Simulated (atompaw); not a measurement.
Building the PAW (atompaw) potential for Po (LDA (PW92), scalar-relativistic).

Po, PAW, made with atompaw 4.2.0.5 (LDA (PW92), scalar-relativistic). Core [Xe] 4f14, reference 5d10 6s2 6p2.5 (charge +1.5). Waves: 6s (bound): rc 2.00 bohr; 6s channel at 2.25 Ry: rc 2.00 bohr; 6p (bound): rc 2.00 bohr; 6p channel at -0.8 Ry: rc 2.00 bohr; 5d (bound): rc 2.00 bohr; 5d channel at -2.6 Ry: rc 1.90 bohr. Local part: troulliermartins scheme with l = 3 at 0 Ry, radius 1.75 bohr. Core correction: smooth core density matched at 1.60 bohr. Augmentation charge: sinc compensation charge, radius 1.80 bohr; PAW radius 2.00 bohr; waves and projectors: custom rrkj vanderbiltortho.

All-electron outer shells of the reference configuration (LDA (PW92), scalar-relativistic, ld1.x):

| shell | level (eV) | outermost node (bohr) | outermost maximum (bohr) |
| --- | --- | --- | --- |
| 5p | -119.66 | 0.47 | 0.83 |
| 5d | -46.64 | 0.50 | 0.99 |
| 6s | -29.73 | 0.95 | 1.77 |
| 6p | -17.26 | 1.10 | 2.19 |

Task: Is a potential produced?

Result: No. atompaw 4.2.0.5 stopped with "atompaw: The overlap operator has at least one negative eigenvalue!": the overlap operator built from these waves and projectors is not positive definite.

The atompaw run behind this lasted 7.2 s of wall time on one thread (processor not recorded).
